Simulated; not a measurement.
The gradient vanishes at this geometry of GeCH2.

```xyz
4

Ge     0.0000     0.0000    -0.7213
C      0.0000     0.0000     0.9299
H      0.0000     0.0000    -2.2158
H      0.0000     0.0000     2.0072
```
Charge 0, spin multiplicity 1.

### Question
Is this stationary point a minimum or a saddle point for PBE/def2-TZVP, restricted as run? Give the evidence from the Hessian.

### Answer
Saddle of order 2, 515i, 515i cm⁻¹. Vibrational wavenumbers (cm⁻¹): 515i, 515i, 585, 585, 1093, 2291, 3308. The lowest imaginary mode moves mainly H3, H4. Stepping along it and relaxing lowers the energy by 0.344 eV: the network is kept, and the end is a trans-bent chain H–Ge–C–H, SMILES [CH]#[GeH] (that point against this one: C–Ge 1.72 against 1.65 Å; Ge–H 1.54 against 1.49 Å; sorted bond angles differing by up to 51°), and the point group is then Cs (minimum). Another start of this set ends 1.97 eV lower than the final point ([CH2]=[Ge]; C2v).
